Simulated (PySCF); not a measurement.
Bonds: Hf1-C2 2.485 Å, Hf1-C4 2.476 Å, Hf1-C5 2.484 Å, Hf1-C6 2.492 Å, Hf1-C7 2.500 Å, Hf1-Cl13 2.368 Å, Hf1-Cl14 2.352 Å, Hf1-Cl15 2.353 Å, C2-S3 1.759 Å, C2-C4 1.422 Å, C2-C7 1.420 Å, C4-C5 1.417 Å, C5-C6 1.415 Å, C6-C7 1.415 Å. S3 carries H8; C4 carries H9; C5 carries H10; C6 carries H11; C7 carries H12.

Theory: PBE0-D3(BJ)/def2-SVP geometry, NMR shieldings at B3LYP/pcSseg-1 (def2-TZVP on Hf)/GIAO, in PySCF 2.14 (averaged over atoms made equivalent by symmetry, fast rotation or ring inversion, single conformer, scalar relativity only through the core potential, no solvent).

Referencing at the same level of theory: ¹³C, ¹H against TMS; ³³S against CS2; ³⁵Cl against HCl.

```csv
atoms,nucleus,count,δ (ppm)
Cl13/Cl14/Cl15,³⁵Cl,3,?
C5/C6,¹³C,2,119.7
H8,¹H,1,3.74
H9/H12,¹H,2,6.42
C2,¹³C,1,127.2
C4/C7,¹³C,2,121.6
S3,³³S,1,?
H10/H11,¹H,2,6.37
```

**Question.** Fill in the missing shifts.

**Answer.** 
- S3: -19 ppm, sulfur bonded to C, H
- Cl13/Cl14/Cl15: 377 ppm, chlorine bonded to Hf

Hf is described by an effective core potential, so it has no shielding of its own here; spin–orbit effects on the atoms bonded to it, which can be large, are absent, and the values of these neighbours are rough. OH/NH shifts are gas-phase values; hydrogen bonding in solution moves them, usually downfield. Shifts are as computed, not scaled to solution data. Of 1309 compounds with measured shifts, 239 miss one by over three times the rms of a fit or turn the order of signals round; such compounds aren't used in these exercises. The averaged Cl atoms aren't alike in the static structure (σ from 513 to 592 ppm); the average presumes fast exchange among these sites.

The B3LYP/pcSseg-1 Hf:def2-TZVP NMR shielding run behind this (15 atoms in its input) needed 89 s of wall time on one thread of Arm Neoverse V1, with a peak memory of 1.3 GiB. The host was shared, so the time is rough.
